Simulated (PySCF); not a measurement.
Dipole moment of molecules with a metal or metalloid centre, at PBE and at PBE0.

Values in D, from PySCF. Where two bases are given, the first is that of PBE. PBE0 is a level with its own limits.

```csv
system,basis,PBE,PBE0,PBE − PBE0
C[SiH](C)C#C[SiH](Cl)Cl singlet,def2-TZVP,2.05,2.06,-0.01
Ge(Et)(OH)2(NH2) singlet,def2-TZVP,2.25,2.37,-0.12
Sn(H)(NH2)3 singlet,def2-TZVP,1.22,1.32,-0.10
Sn(Br)2(Et)2 singlet,def2-SVP,3.90,4.10,-0.20
Bi(OH)(OMe)2 singlet,def2-TZVP,0.90,1.06,-0.16
O[Si](O)(O)N[Si](O)(O)O singlet,def2-TZVP,1.74,1.81,-0.07
Pb(SiH3)2 singlet,def2-TZVP,2.14,2.14,0.00
Al(F)(nPr)2 singlet,def2-SVP,1.79,1.90,-0.11
Al(H)2(OMe) singlet,def2-TZVP,0.83,0.83,0.00
F[SiH2]C[SiH3] singlet,def2-TZVP,1.90,1.99,-0.09
CB(C)N[SiH2]N singlet,def2-SVP,2.11,2.03,0.08
Al(H)2(NEtMe) singlet,def2-TZVP,1.33,1.17,0.16
In(Me)3(OMe2) singlet,def2-SVP,3.18,3.27,-0.09
Ga(OMe)2(SiH3) singlet,def2-TZVP,1.06,1.11,-0.06
Al(Me)2(OH)(MeCN) singlet,def2-SVP,7.20,7.41,-0.21
B(Me)(OEt)2 singlet,def2-SVP,1.34,1.42,-0.08
B(CCH)2(F) singlet,def2-TZVP,1.77,1.88,-0.11
Ge(Cl)(Br)3 singlet,def2-TZVP,0.34,0.36,-0.02
B(Me)2(OAc) singlet,def2-TZVP,1.86,1.96,-0.10
Bi(F)(Me)2 singlet,def2-TZVP,3.19,3.41,-0.23
Ge(H)(Cl)2(NH2) singlet,def2-TZVP,3.01,3.12,-0.10
Bi(Me)2(OMe) singlet,def2-TZVP,1.94,2.14,-0.20
C[SiH2]/C=C/[SiH](Cl)Cl singlet,def2-TZVP,2.02,2.08,-0.06
Cd(F)(Cl) singlet,def2-TZVP,0.49,0.51,-0.02
```

The mean difference from PBE0 is -0.08 D (median -0.09) and the mean absolute one 0.10 D (median 0.09); PBE lies above in 4 and below in 20 of 24 cases. It is closest for Pb(SiH3)2 singlet (0.00), Al(H)2(OMe) singlet (0.00), C[SiH](C)C#C[SiH](Cl)Cl singlet (-0.01) and furthest off for Bi(F)(Me)2 singlet (-0.23), Al(Me)2(OH)(MeCN) singlet (-0.21), Sn(Br)2(Et)2 singlet (-0.20).
